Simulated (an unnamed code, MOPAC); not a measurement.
Species: CH₃I₂Si (charge 0, doublet). SMILES: C[Si](I)I

Atoms: C1, Si2, I3, I4, H5, H6, H7. Bonds: C1-Si2, C1-H5, C1-H6, C1-H7, Si2-I3, Si2-I4.

Bond lengths (Å) and angles (degrees) optimised at PM6 with MOPAC; MNDO with MOPAC; PBE/6-31G* with LANL2DZ past Ar with the unnamed code; B3LYP/LANL2DZ with the unnamed code, each started from the B3LYP-D3(BJ)/def2-TZVP structure (unnamed code) of the last column. A row stands for all coordinates that are equal there. 6-31G* holds six Cartesian d functions. No wavenumbers were computed at MNDO, PBE/6-31G* with LANL2DZ past Ar, B3LYP/LANL2DZ, so these may be saddle points.

```json
[
 {"coordinate": "C1-Si2", "PM6": "1.881", "MNDO": "1.784", "PBE/6-31G* with LANL2DZ past Ar": "1.901", "B3LYP/LANL2DZ": "1.902", "B3LYP-D3(BJ)/def2-TZVP": "1.881"},
 {"coordinate": "C1-H5", "PM6": "1.104", "MNDO": "1.107", "PBE/6-31G* with LANL2DZ past Ar": "1.103", "B3LYP/LANL2DZ": "1.097", "B3LYP-D3(BJ)/def2-TZVP": "1.092"},
 {"coordinate": "C1-H6", "PM6": "1.102", "MNDO": "1.106", "PBE/6-31G* with LANL2DZ past Ar": "1.103", "B3LYP/LANL2DZ": "1.096", "B3LYP-D3(BJ)/def2-TZVP": "1.091"},
 {"coordinate": "Si2-I3", "PM6": "2.276", "MNDO": "2.293", "PBE/6-31G* with LANL2DZ past Ar": "2.506", "B3LYP/LANL2DZ": "2.580", "B3LYP-D3(BJ)/def2-TZVP": "2.474"},
 {"coordinate": "C1-Si2-I3", "PM6": "115.0", "MNDO": "120.4", "PBE/6-31G* with LANL2DZ past Ar": "108.5", "B3LYP/LANL2DZ": "108.4", "B3LYP-D3(BJ)/def2-TZVP": "108.8"},
 {"coordinate": "I3-Si2-I4", "PM6": "129.8", "MNDO": "119.3", "PBE/6-31G* with LANL2DZ past Ar": "112.2", "B3LYP/LANL2DZ": "112.1", "B3LYP-D3(BJ)/def2-TZVP": "111.2"},
 {"coordinate": "Si2-C1-H5", "PM6": "111.2 to 112.9", "MNDO": "110.9 to 111.6", "PBE/6-31G* with LANL2DZ past Ar": "109.5 to 110.6", "B3LYP/LANL2DZ": "110.0 to 110.8", "B3LYP-D3(BJ)/def2-TZVP": "109.8"},
 {"coordinate": "H5-C1-H6", "PM6": "106.4", "MNDO": "107.6", "PBE/6-31G* with LANL2DZ past Ar": "109.0", "B3LYP/LANL2DZ": "108.5", "B3LYP-D3(BJ)/def2-TZVP": "109.0"},
 {"coordinate": "H6-C1-H7", "PM6": "106.6", "MNDO": "107.4", "PBE/6-31G* with LANL2DZ past Ar": "109.2", "B3LYP/LANL2DZ": "108.9", "B3LYP-D3(BJ)/def2-TZVP": "109.5"}
]
```

A range marks coordinates that this level makes unequal.

Mean signed difference of all 6 bond lengths from B3LYP-D3(BJ)/def2-TZVP: PM6 -0.060 Å, MNDO -0.069 Å, PBE/6-31G* with LANL2DZ past Ar 0.020 Å, B3LYP/LANL2DZ 0.042 Å.
